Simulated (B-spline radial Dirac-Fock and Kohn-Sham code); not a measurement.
**Cm: non-radiative channels of the N4 vacancy**

System: the Cm atom in the configuration [Rn] 5f9 6d1 (not the ground configuration).

Input file task.json (cfg lists n, l and occupation; rrms is the nuclear radius in fm):

```json
{"items": [{
  "Z": 96,
  "q": 0,
  "cfg": [[1, 0, 2], [2, 0, 2], [2, 1, 6], [3, 0, 2], [3, 1, 6], [3, 2, 10], [4, 0, 2], [4, 1, 6], [4, 2, 10], [4, 3, 14], [5, 0, 2], [5, 1, 6], [5, 2, 10], [5, 3, 9], [6, 0, 2], [6, 1, 6], [6, 2, 1]],
  "A": 247,
  "rrms": 5.8153,
  "do": ["binding", "quiet", "decay"],
  "holes": ["K", "L1", "L2", "L3", "M1", "M2", "M3", "M4", "M5", "N1", "N2", "N3", "N4", "N5", "N6", "N7"]
}]}
```

Command: `python xray_run.py task.json out`

These are calculated numbers from a radial finite-basis atomic code; the model is a relativistic independent-particle model: LDA orbitals of the hole state, radiative multipoles to third order, Auger rates from the Coulomb interaction with a continuum orbital, Dirac-Fock energies. Kinetic energies are configuration averages from the vacuum level; the two-hole energies are estimated from single-hole states.

```
transition  kinetic energy (eV)  width (meV)  share (%)
   N4-N6O1                32.97          836       12.6
   N4-N6O2                108.6          732       11.1
   N4-N7O2                122.3          114        1.7
   N4-N6O3                182.4          839       12.7
   N4-N6O4                295.8          835       12.6
   N4-N6O5                306.7          862       13.0
   N4-N7O4                309.4          893       13.5
   N4-N6P1                372.7          151        2.3
   N4-O3O4                543.3          117        1.8
   N4-O4O5                666.0          148        2.2
```

Coster-Kronig rates are the weakest part of this model and often come out 1.5 to 2.5 times too large. The listed channels hold 83 % of the non-radiative rate. Summed by principal shells, of 6.62 eV in all: NNO 82.1 %, NOO 10.6 %, NNP 6.5 %, NOP 0.8 %.
